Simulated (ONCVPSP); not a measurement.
**gadolinium: ONCV pseudisation with PBEsol, scalar-relativistic reference atom.**

ONCVPSP 4.0.1 was run on this input:

```
# ATOM AND REFERENCE CONFIGURATION
# atsym  z   nc   nv     iexc    psfile
  Gd 64.00    9    5  -116133      upf
#
#   n    l    f
    1    0    2.00
    2    0    2.00
    2    1    6.00
    3    0    2.00
    3    1    6.00
    3    2   10.00
    4    0    2.00
    4    1    6.00
    4    2   10.00
    4    3    6.50
    5    0    2.00
    5    1    6.00
    5    2    1.50
    6    0    2.00
#
# PSEUDOPOTENTIAL AND OPTIMIZATION
# lmax
    3
#
#   l,   rc,      ep,       ncon, nbas, qcut
    0    2.50    0.00    5    9    3.70
    1    1.40    0.00    3    6    5.10
    2    2.90    0.00    4    9    5.70
    3    1.45    0.00    3    8   11.80
#
# LOCAL POTENTIAL
# lloc, lpopt,  rc(5),   dvloc0
    4    3    1.25    0.00
#
# VANDERBILT-KLEINMAN-BYLANDER PROJECTORs
# l, nproj, debl
    0    2    3.40
    1    2    1.30
    2    2    1.10
    3    2    1.00
#
# MODEL CORE CHARGE
# icmod, fcfact, rcfact
    4    0.60    0.00
#
# LOG DERIVATIVE ANALYSIS
# epsh1, epsh2, depsh
   -3.00    5.00    0.02
#
# OUTPUT GRID
# rlmax, drl
    6.00    0.01
#
# TEST CONFIGURATIONS
# ncnf
    4
# nvcnf
#   n    l    f
    5
    4    3    7.00
    5    0    2.00
    5    1    6.00
    5    2    1.00
    6    0    2.00
#
    5
    4    3    7.00
    5    0    2.00
    5    1    6.00
    5    2    1.00
    6    0    1.00
#
    5
    4    3    7.00
    5    0    2.00
    5    1    6.00
    5    2    1.00
    6    0    0.00
#
    6
    4    3    7.00
    5    0    2.00
    5    1    6.00
    5    2    1.00
    6    0    0.00
    6    1    2.00
#
```

Command:

```bash
oncvpsp.x < Gd.dat > Gd.out
```

Output (shortened: citation, most of the input echo, consistency checks and plot data are left out):

```
ONCVPSP  (Optimized Norm-Conservinng Vanderbilt PSeudopotential)
scalar-relativistic version 4.0.1

#   n    l    f        energy (Ha)
    1    0    2.00    -1.8406833E+03
    2    0    2.00    -3.0405243E+02
    2    1    6.00    -2.7061107E+02
    3    0    2.00    -6.7526056E+01
    3    1    6.00    -5.7168320E+01
    3    2   10.00    -4.3490522E+01
    4    0    2.00    -1.3708085E+01
    4    1    6.00    -1.0289961E+01
    4    2   10.00    -5.5621441E+00
    4    3    6.50    -4.3826789E-01
    5    0    2.00    -1.8949156E+00
    5    1    6.00    -1.0541359E+00
    5    2    1.50    -1.1324234E-01
    6    0    2.00    -1.5831720E-01

Reference configufation results
  iterations    33
  all-electron total energy (Ha)   -1.12671372D+04

Begin loop to  construct optimized pseudo wave functions
and semi-local pseudopoentials for all angular momenta

Calculating optimized projector #   1

 for l=   0

    Fraction of norm inside rc  0.986513
    Optimizing pswf for qcut=   3.70 a_B^-1,  ecut=   6.84 Ha
    Residual kinetic energy error=  2.93D-04 Ha

    Energy error per electron        Cutoff
         Ha          eV             Ha
         0.01000     0.27211        2.91
         0.00100     0.02721        4.09
         0.00010     0.00272       21.02
         0.00001     0.00027       36.17

Calculating optimized projector #   2

 for l=   0

    Fraction of norm inside rc  0.129949
    Optimizing pswf for qcut=   3.70 a_B^-1,  ecut=   6.84 Ha
    Residual kinetic energy error=  4.97D-04 Ha

    Energy error per electron        Cutoff
         Ha          eV             Ha
         0.01000     0.27211        2.43
         0.00100     0.02721        4.45
         0.00010     0.00272       19.07
         0.00001     0.00027       42.41

   Wellstate for l =  1  n =  6
     eigenvalue =   0.2459
     asymptotic potential =   0.7459
     half-point radius =  4.2924

Calculating optimized projector #   1

 for l=   1

    Fraction of norm inside rc  0.434123
    Optimizing pswf for qcut=   5.09 a_B^-1,  ecut=  12.95 Ha
    Residual kinetic energy error=  7.87D-03 Ha

    Energy error per electron        Cutoff
         Ha          eV             Ha
         0.01000     0.27211       12.12
         0.00100     0.02721       47.04
         0.00010     0.00272       77.46

Calculating optimized projector #   2

 for l=   1

    Fraction of norm inside rc  0.078479
    Optimizing pswf for qcut=   5.09 a_B^-1,  ecut=  12.95 Ha
    Residual kinetic energy error=  2.80D-03 Ha

    Energy error per electron        Cutoff
         Ha          eV             Ha
         0.01000     0.27211        5.89
         0.00100     0.02721       17.18
         0.00010     0.00272       74.11
         0.00001     0.00027      120.98

   Wellstate for l =  2  n =  7
     eigenvalue =   0.9868
     asymptotic potential =   1.4868
     half-point radius =  6.0704

Calculating optimized projector #   1

 for l=   2

    Fraction of norm inside rc  0.656439
    Optimizing pswf for qcut=   5.70 a_B^-1,  ecut=  16.24 Ha
    Residual kinetic energy error=  7.62D-09 Ha

    Energy error per electron        Cutoff
         Ha          eV             Ha
         0.01000     0.27211        6.23
         0.00100     0.02721        8.62
         0.00010     0.00272       10.67
         0.00001     0.00027       12.45

Calculating optimized projector #   2

 for l=   2

    Fraction of norm inside rc  0.165424
    Optimizing pswf for qcut=   5.70 a_B^-1,  ecut=  16.24 Ha
    Residual kinetic energy error=  1.99D-08 Ha

    Energy error per electron        Cutoff
         Ha          eV             Ha
         0.01000     0.27211        6.72
         0.00100     0.02721        9.16
         0.00010     0.00272       11.22
         0.00001     0.00027       12.91

   Wellstate for l =  3  n =  5
     eigenvalue =   0.5617
     asymptotic potential =   1.0617
     half-point radius =  5.0260

Calculating optimized projector #   1

 for l=   3

    Fraction of norm inside rc  0.906327
    Optimizing pswf for qcut=  11.81 a_B^-1,  ecut=  69.76 Ha
    Residual kinetic energy error=  8.70D-06 Ha

    Energy error per electron        Cutoff
         Ha          eV             Ha
         0.01000     0.27211       52.07
         0.00100     0.02721       58.76
         0.00010     0.00272       63.97
         0.00001     0.00027       70.99

Calculating optimized projector #   2

 for l=   3

    Fraction of norm inside rc  0.028389
    Optimizing pswf for qcut=  11.81 a_B^-1,  ecut=  69.76 Ha
    Residual kinetic energy error=  1.84D-06 Ha

    Energy error per electron        Cutoff
         Ha          eV             Ha
         0.01000     0.27211       42.84
         0.00100     0.02721       52.89
         0.00010     0.00272       60.32
         0.00001     0.00027       65.86

Construct Vanderbilt / Kleinmman-Bylander projectors

B matrix Hermiticity error, ll=   0
   1   2    1.5041E-04

  Orthonormal projector coefficients  7.4271E+00  1.3336E+00

B matrix Hermiticity error, ll=   1
   1   2    1.3742E-04

  Orthonormal projector coefficients  8.8419E+00  2.4864E+00

B matrix Hermiticity error, ll=   2
   1   2   -5.8625E-05

  Orthonormal projector coefficients  4.0549E+00  4.6793E-01

B matrix Hermiticity error, ll=   3
   1   2    1.2274E-04

  Orthonormal projector coefficients -1.4806E+01 -4.6300E+00

Model core correction analysis
  based on d2Exc/dn_idn_j

d2excae - all-electron derivatives

   -2.097108D-02   -1.241417D-02   -9.256796D-03   -3.210462D-03
   -1.080573D-03
   -1.241393D-02   -2.580240D-02   -2.266906D-02   -9.043323D-03
   -1.606230D-03
   -9.256619D-03   -2.266908D-02   -2.279348D-02   -1.256712D-02
   -2.740773D-03
   -3.210371D-03   -9.043283D-03   -1.256696D-02   -1.770368D-02
   -1.445502D-02
   -1.080521D-03   -1.606156D-03   -2.740489D-03   -1.445062D-02
   -2.448840D-02

d2excps - pseudofunction derivatives with no core correction

   -4.734079D-02   -2.670092D-02   -1.429544D-02   -4.052609D-03
   -2.147118D-03
   -2.670069D-02   -2.948854D-02   -2.084918D-02   -8.501017D-03
   -2.258344D-03
   -1.429562D-02   -2.084893D-02   -2.424278D-02   -1.310957D-02
   -2.587860D-03
   -4.052591D-03   -8.500905D-03   -1.310945D-02   -1.785160D-02
   -1.443430D-02
   -2.147152D-03   -2.258219D-03   -2.587571D-03   -1.442991D-02
   -2.455716D-02

rms 2nd derivative error    6.877419E-03

rmatch, rhocmatch    0.8517   19.1322

Coarse scan for minimum error
  matrix elements: rms 2nd-derivative errors (mHa)
  column index : amplitude prefactor to rhocmatch
  row index : scale prefactor to rmatch

         1.500  2.000  2.500  3.000  3.500  4.000  4.500  5.000  5.500  6.000

  1.0    6.041  5.819  5.629  5.468  5.328  5.204  5.092  4.988  4.891  4.800
  1.1    5.722  5.430  5.181  4.966  4.777  4.607  4.452  4.309  4.177  4.053
  1.2    5.379  5.018  4.711  4.445  4.212  4.005  3.818  3.650  3.496  3.356
  1.3    5.034  4.612  4.258  3.957  3.699  3.476  3.282  3.114  2.967  2.841
  1.4    4.707  4.243  3.865  3.557  3.305  3.100  2.935  2.805  2.704  2.630
  1.5    4.421  3.942  3.574  3.295  3.089  2.942  2.845  2.788  2.765  2.766
  1.6    4.195  3.736  3.417  3.208  3.084  3.027  3.020  3.050  3.106  3.179
  1.7    4.043  3.645  3.413  3.304  3.283  3.323  3.402  3.507  3.626  3.753
  1.8    3.976  3.674  3.554  3.557  3.636  3.760  3.908  4.068  4.232  4.395
  1.9    3.997  3.814  3.814  3.920  4.082  4.270  4.468  4.666  4.859  5.045

Nelder-Mead iteration
 converged in  39 steps
amplitude prefactor, scale prefactor
   85.6522    0.9800

Optimized Teter model core charge

d2excps - pseudofunction derivatives with core correction

   -2.064266D-02   -1.487980D-02   -1.119433D-02   -3.637876D-03
   -1.089301D-03
   -1.487976D-02   -1.835048D-02   -1.936134D-02   -8.333242D-03
   -1.151937D-03
   -1.119418D-02   -1.936104D-02   -2.391758D-02   -1.308295D-02
   -2.450945D-03
   -3.637800D-03   -8.333099D-03   -1.308280D-02   -1.785391D-02
   -1.441835D-02
   -1.089251D-03   -1.151841D-03   -2.450653D-03   -1.441396D-02
   -2.444635D-02

rms 2nd derivative error    2.009663E-03

Pseudoatom total energy -108.729376

Diagnostic tests using Vanderbilt-Kleinman-Bylander pseudopotentials
  1 or more projectors used as specified by nproj input data

   l    rcore       rmatch      e in        delta e   norm test  slope test

   0   2.5148330   2.5911888  -1.8949156   0.0000007   1.0001341   1.0001200
   0   2.5148330   2.5911888  -0.1583172   0.0000005   1.0000193   1.0000159

   1   1.4076835   1.4504238  -1.0541359   0.0000955   1.0001017   1.0006196
   1   1.4076835   1.4504238   0.2458641   0.0003225   1.0003002   1.0003002

   2   2.9030913   2.9912354  -0.1132423   0.0000001   1.0000316   1.0000355
   2   2.9030913   2.9912354   0.9867577   0.0000096   1.0001203   1.0001203

   3   1.4504238   1.4944619  -0.4382679  -0.0000350   1.0002458   1.0002302
   3   1.4504238   1.4944619   0.5617321  -0.0000014   1.0004680   1.0004680

 Testing for bound ghosts
   n   l    E NL Schr. Eq   E Basis Diag.   E Cutoff

   1   0       -1.894915       -1.894914     55.67
   2   0       -0.158317       -0.149101     55.67

   2   1       -1.054040       -1.051791     77.35

   3   2       -0.113242       -0.112484     52.58

   4   3       -0.438303       -0.437886    185.13

 Testing for highly-localized positive-energy ghosts
       l    <radius>/rc     E Basis Diag.   E Cutoff

       0        0.588077        1.477617     55.67  WARNING - GHOST(+)

Test configuration 0

   n   l     f        eae           eps        diff
   1   0  2.0000-1840.68334634
   2   0  2.0000 -304.05242744
   2   1  6.0000 -270.61107332
   3   0  2.0000  -67.52605622
   3   1  6.0000  -57.16831977
   3   2 10.0000  -43.49052201
   4   0  2.0000  -13.70808489
   4   1  6.0000  -10.28996109
   4   2 10.0000   -5.56214411
   4   3  6.5000   -0.43826789   -0.43830288   -3.50D-05
   5   0  2.0000   -1.89491562   -1.89491497    6.58D-07
   5   1  6.0000   -1.05413590   -1.05404037    9.55D-05
   5   2  1.5000   -0.11324234   -0.11324225    9.01D-08
   6   0  2.0000   -0.15831720   -0.15831671    4.83D-07

    Total energies and differences
      AE_ref= -1.12671372D+04  AE_tst= -1.12671372D+04  dif=  0.00D+00
      PS_ref= -1.08729376D+02  PS_tst= -1.08729376D+02  dif= -1.53D-10
      PSP excitation error=  1.53D-10

Test configuration 1

   n   l     f        eae           eps        diff
   1   0  2.0000-1840.55421972
   2   0  2.0000 -303.91189634
   2   1  6.0000 -270.47236831
   3   0  2.0000  -67.36687445
   3   1  6.0000  -57.00953919
   3   2 10.0000  -43.33354473
   4   0  2.0000  -13.56030274
   4   1  6.0000  -10.14583502
   4   2 10.0000   -5.42402273
   4   3  7.0000   -0.32090848   -0.33033752   -9.43D-03
   5   0  2.0000   -1.82886041   -1.81593972    1.29D-02
   5   1  6.0000   -1.00234872   -1.00223968    1.09D-04
   5   2  1.0000   -0.09388833   -0.09474527   -8.57D-04
   6   0  2.0000   -0.15246385   -0.15193296    5.31D-04

    Total energies and differences
      AE_ref= -1.12671372D+04  AE_tst= -1.12672757D+04  dif= -1.39D-01
      PS_ref= -1.08729376D+02  PS_tst= -1.08869384D+02  dif= -1.40D-01
      PSP excitation error=  1.45D-03

Test configuration 2

   n   l     f        eae           eps        diff
   1   0  2.0000-1840.78921676
   2   0  2.0000 -304.14575020
   2   1  6.0000 -270.70629258
   3   0  2.0000  -67.60039839
   3   1  6.0000  -57.24307135
   3   2 10.0000  -43.56706461
   4   0  2.0000  -13.79391505
   4   1  6.0000  -10.37946478
   4   2 10.0000   -5.65763261
   4   3  7.0000   -0.55436246   -0.56475432   -1.04D-02
   5   0  2.0000   -2.06258721   -2.05006672    1.25D-02
   5   1  6.0000   -1.23573325   -1.23520506    5.28D-04
   5   2  1.0000   -0.30995703   -0.31048315   -5.26D-04
   6   0  1.0000   -0.34166530   -0.34079578    8.70D-04

    Total energies and differences
      AE_ref= -1.12671372D+04  AE_tst= -1.12670305D+04  dif=  1.07D-01
      PS_ref= -1.08729376D+02  PS_tst= -1.08624741D+02  dif=  1.05D-01
      PSP excitation error=  2.08D-03

Test configuration 3

   n   l     f        eae           eps        diff
   1   0  2.0000-1841.06429095
   2   0  2.0000 -304.41909003
   2   1  6.0000 -270.97975132
   3   0  2.0000  -67.87287463
   3   1  6.0000  -57.51556492
   3   2 10.0000  -43.83959172
   4   0  2.0000  -14.06657003
   4   1  6.0000  -10.65217943
   4   2 10.0000   -5.93037262
   4   3  7.0000   -0.82668839   -0.83901768   -1.23D-02
   5   0  2.0000   -2.33525183   -2.32355073    1.17D-02
   5   1  6.0000   -1.50664037   -1.50568685    9.54D-04
   5   2  1.0000   -0.55634277   -0.55641532   -7.25D-05

    Total energies and differences
      AE_ref= -1.12671372D+04  AE_tst= -1.12665878D+04  dif=  5.49D-01
      PS_ref= -1.08729376D+02  PS_tst= -1.08182979D+02  dif=  5.46D-01
      PSP excitation error=  3.01D-03

Test configuration 4

   n   l     f        eae           eps        diff
   1   0  2.0000-1840.64739075
   2   0  2.0000 -304.00415126
   2   1  6.0000 -270.56461206
   3   0  2.0000  -67.45890634
   3   1  6.0000  -57.10156940
   3   2 10.0000  -43.42558235
   4   0  2.0000  -13.65266845
   4   1  6.0000  -10.23823883
   4   2 10.0000   -5.51644744
   4   3  7.0000   -0.41323122   -0.42513844   -1.19D-02
   5   0  2.0000   -1.92219695   -1.91018297    1.20D-02
   5   1  6.0000   -1.09439931   -1.09350895    8.90D-04
   5   2  1.0000   -0.16513687   -0.16527030   -1.33D-04
   6   1  2.0000   -0.08834891   -0.08831944    2.95D-05

    Total energies and differences
      AE_ref= -1.12671372D+04  AE_tst= -1.12670580D+04  dif=  7.92D-02
      PS_ref= -1.08729376D+02  PS_tst= -1.08653200D+02  dif=  7.62D-02
      PSP excitation error=  2.98D-03
```

The run took about 15 s on one core of a shared server CPU.
